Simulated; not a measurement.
Isoelectronic series with 53 electrons, each ion in its NIST ground configuration. Calculated with a radial shooting solver on a logarithmic mesh with Libxc functionals: Dirac Kohn-Sham, PBEsol, spin-unpolarised, spherical densities, point nucleus; open shells fill j = l - 1/2 first. Total energies (hartree) and mean radii <r> (bohr) (* marks an orbital that is empty in some or all of the ions):

ion    configuration  E (hartree)  5p1/2*  5s1/2*   4f7/2   4f5/2
Pt25+  [Kr] 4d10 4f7  -18164.3478  0.7884  0.7693  0.4318  0.4280
Au26+  [Kr] 4d10 4f7  -18735.9464  0.7679  0.7503  0.4205  0.4167
Hg27+  [Kr] 4d10 4f7  -19318.4314  0.7485  0.7322  0.4098  0.4061
Tl28+  [Kr] 4d10 4f7  -19911.9414  0.7300  0.7149  0.3997  0.3960
Pb29+  [Kr] 4d10 4f7  -20516.6213  0.7123  0.6984  0.3902  0.3864
Bi30+  [Kr] 4d10 4f7  -21132.6225  0.6954  0.6825  0.3811  0.3774
Po31+  [Kr] 4d10 4f7  -21760.1035  0.6792  0.6673  0.3725  0.3688
At32+  [Kr] 4d10 4f7  -22399.2304  0.6637  0.6528  0.3643  0.3606

Timing: 8 timed runs behind this took 0.15 s of wall time each, on one thread (processor not recorded).
